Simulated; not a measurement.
Two members of one family (Series CpCuL), computed with an electronic-structure code in the gas phase. The two geometries come from different levels. Binding counts from free atoms in the multiplicity of their measured ground term, without zero-point energy. Names give formal oxidation states. A dash marks a value that wasn't run or was left out as unsound. The structures are stationary points that may keep the symmetry of their start. Remarks come from the PBE and PBE0 runs and from stability tests at other levels; not every state was tested. HOMO above LUMO (over both spins in singlets and doublets, within one spin in higher multiplets; at PBE or PBE0), or a gap under 0.15 eV within one spin, warns that the state may not be the lowest or that an electron is smeared out.

First: CuCp(CO) (singlet, charge 0, PBE-D4/def2-SVP geometry).

```xyz
13

Cu    0.8305   -0.5429   -0.3522
C    -0.3341    1.3197   -0.4915
C     0.1340    1.1615    0.8550
C    -0.4321   -0.0462    1.3826
C    -1.2505   -0.6348    0.3617
C    -1.1904    0.2095   -0.7967
H    -0.0900    2.1503   -1.1656
H     0.8003    1.8491    1.3907
H    -0.2748   -0.4440    2.3925
H    -1.8302   -1.5618    0.4543
H    -1.7155    0.0419   -1.7450
C     2.2210   -1.4532   -0.9467
O     3.1319   -2.0490   -1.3390
```

```json
{"level": "PBE-D4/def2-SVP", "HOMO (eV)": "-5.32", "LUMO (eV)": "-2.13", "gap (eV)": "3.19", "vertical triplet (eV)": "–", "binding per atom (eV)": "5.15"}
{"level": "PBE-D4/def2-TZVP", "HOMO (eV)": "-5.49", "LUMO (eV)": "-2.24", "gap (eV)": "3.24", "vertical triplet (eV)": "3.72", "binding per atom (eV)": "5.04"}
{"level": "PBE-D4/def2-TZVPD", "HOMO (eV)": "-5.53", "LUMO (eV)": "-2.29", "gap (eV)": "3.23", "vertical triplet (eV)": "–", "binding per atom (eV)": "5.04"}
{"level": "r2SCAN-D4/def2-TZVP", "HOMO (eV)": "-5.61", "LUMO (eV)": "-2.10", "gap (eV)": "3.51", "vertical triplet (eV)": "3.62", "binding per atom (eV)": "4.89"}
{"level": "PBE0-D4/def2-TZVP", "HOMO (eV)": "-6.36", "LUMO (eV)": "-1.38", "gap (eV)": "4.98", "vertical triplet (eV)": "–", "binding per atom (eV)": "4.88"}
```

Metal–donor distances: 6 × C 1.77 to 2.20 Å.

Second: CuCp(PH3) (singlet, charge 0, r2SCAN-D4/def2-SVP geometry).

```xyz
15

Cu    0.177    0.000   -0.484
C    -0.336   -1.202    1.276
C    -1.498   -0.492    0.841
C    -1.223    0.907    0.938
C     0.110    1.061    1.433
C     0.657   -0.242    1.642
H    -0.234   -2.286    1.341
H    -2.438   -0.939    0.516
H    -1.915    1.714    0.700
H     0.610    2.008    1.640
H     1.649   -0.465    2.035
P     0.916   -0.012   -2.455
H     1.129    1.205   -3.167
H     0.206   -0.673   -3.500
H     2.188   -0.583   -2.756
```

Question: What does the change do? Estimate second minus first.

Answer: 
| level | Δ HOMO (eV) | Δ LUMO (eV) | Δ gap (eV) | Δ vertical triplet (eV) | Δ binding per atom (eV) |
| --- | --- | --- | --- | --- | --- |
| PBE-D4/def2-SVP | 0.83 | 1.56 | 0.72 | – | -0.83 |
| PBE-D4/def2-TZVP | 0.74 | 1.41 | 0.68 | 0.63 | -0.79 |
| PBE-D4/def2-TZVPD | 0.73 | 1.33 | 0.61 | – | -0.78 |
| r2SCAN-D4/def2-TZVP | 0.75 | 1.49 | 0.74 | 0.69 | -0.72 |
| PBE0-D4/def2-TZVP | 0.65 | 1.39 | 0.74 | – | -0.71 |

Metal–donor distances: 5 × C 2.19 Å, 1 × P 2.11 Å. Remarks: gap within one spin near zero at PBE or PBE0 (triplet).

Wall times: PBE-D4/def2-SVP single point (2 runs, 13 to 15 atoms), 3.2 to 4.3 s each on 2 to 4 threads; PBE0-D4/def2-TZVP single point (4 runs, 13 to 15 atoms), 6 to 16 s each on 2 to 4 threads, plus one NVIDIA H100 GPU for 3 of the runs; PBE-D4/def2-TZVP single point (6 runs, 13 to 15 atoms), 6.5 s to 4.7 min each on 2 to 4 threads, plus one NVIDIA H100 GPU for 3 of the runs; r2SCAN-D4/def2-TZVP single point (4 runs, 13 to 15 atoms), 6.5 s to 3.1 min each on 2 to 4 threads, plus one NVIDIA H100 GPU for 2 of the runs; PBE-D4/def2-TZVPD single point (4 runs, 13 to 15 atoms), 4.5 s to 3.2 min each on 2 to 4 threads, plus one NVIDIA H100 GPU for 2 of the runs; PBE-D4/def2-SVP relaxation (13 atoms), 19 s on 4 threads; r2SCAN-D4/def2-SVP relaxation (15 atoms), 25 s on 2 threads. They ran on 2 to 4 threads of AMD EPYC 7R13 or Intel Xeon at 2.5 GHz, plus one NVIDIA H100 GPU for 10 of the runs. This isn't a like-for-like benchmark. The hosts and some GPUs were shared with other jobs. The program was a development build.
